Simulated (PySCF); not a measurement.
Geometry:
```json
{"atom": "Cu1", "x (Å)": "0.018", "y (Å)": "0.004", "z (Å)": "-1.741"}
{"atom": "As2", "x (Å)": "-0.010", "y (Å)": "-0.006", "z (Å)": "0.608"}
{"atom": "C3", "x (Å)": "1.324", "y (Å)": "-1.105", "z (Å)": "1.498"}
{"atom": "C4", "x (Å)": "0.261", "y (Å)": "1.700", "z (Å)": "1.499"}
{"atom": "C5", "x (Å)": "-1.639", "y (Å)": "-0.625", "z (Å)": "1.468"}
{"atom": "H6", "x (Å)": "1.211", "y (Å)": "-1.048", "z (Å)": "2.591"}
{"atom": "H7", "x (Å)": "2.327", "y (Å)": "-0.759", "z (Å)": "1.214"}
{"atom": "H8", "x (Å)": "1.211", "y (Å)": "-2.148", "z (Å)": "1.171"}
{"atom": "H9", "x (Å)": "1.229", "y (Å)": "2.118", "z (Å)": "1.190"}
{"atom": "H10", "x (Å)": "-0.530", "y (Å)": "2.399", "z (Å)": "1.195"}
{"atom": "H11", "x (Å)": "0.246", "y (Å)": "1.579", "z (Å)": "2.592"}
{"atom": "H12", "x (Å)": "-2.474", "y (Å)": "0.023", "z (Å)": "1.168"}
{"atom": "H13", "x (Å)": "-1.858", "y (Å)": "-1.649", "z (Å)": "1.137"}
{"atom": "H14", "x (Å)": "-1.534", "y (Å)": "-0.606", "z (Å)": "2.563"}
{"atom": "Si15", "x (Å)": "0.038", "y (Å)": "0.028", "z (Å)": "-4.040"}
{"atom": "H16", "x (Å)": "1.344", "y (Å)": "0.455", "z (Å)": "-4.668"}
{"atom": "H17", "x (Å)": "-0.973", "y (Å)": "0.957", "z (Å)": "-4.669"}
{"atom": "H18", "x (Å)": "-0.249", "y (Å)": "-1.300", "z (Å)": "-4.699"}
```

Geometry: PBE0-D3(BJ)/def2-SVP; GIAO shifts from PySCF 2.14, gas phase, non-relativistic, averaged over equivalent atoms.

At PBE/pcSseg-1 (pcSseg-2 on Cu) (249 basis functions, 4 min wall time on 1 thread of an Intel Xeon, shared host):
```tsv
atoms	δ (ppm)
As2	498.1
C3/C4/C5	14.0
H16/H17/H18	2.85
H6/H7/H8/H9/H10/H11/H12/H13/H14	1.03
Si15	-141.9
```

References, each an isolated molecule treated in the same way: ⁷⁵As (1871.14 ppm) vs AsH3; ¹³C (180.03 ppm) and ¹H (31.20 ppm) and ²⁹Si (334.61 ppm) against TMS.

Predict the values at B3LYP/pcSseg-1 (pcSseg-2 on Cu) on the same geometry.

## Answers


```
                          atoms  δ at B3LYP/pcSseg-1 (pcSseg-2 on Cu)  change
                            As2                                 479.1   -19.0
                       C3/C4/C5                                  13.2    -0.8
                    H16/H17/H18                                  2.66   -0.19
H6/H7/H8/H9/H10/H11/H12/H13/H14                                  1.01   -0.02
                           Si15                                -137.9    +4.0
```

References, each an isolated molecule treated in the same way: ⁷⁵As (1863.78 ppm) against AsH3; ¹³C (179.24 ppm) and ¹H (31.38 ppm) and ²⁹Si (337.86 ppm) against TMS.

The largest change is at As2 (arsenic bonded to 3 C, Cu). Cost: 249 basis functions, 2.3 min wall time on 1 thread of an Intel Xeon, shared host.

Relativistic effects, spin–orbit coupling among them, are left out; they matter for As and for the light atoms bonded to it.
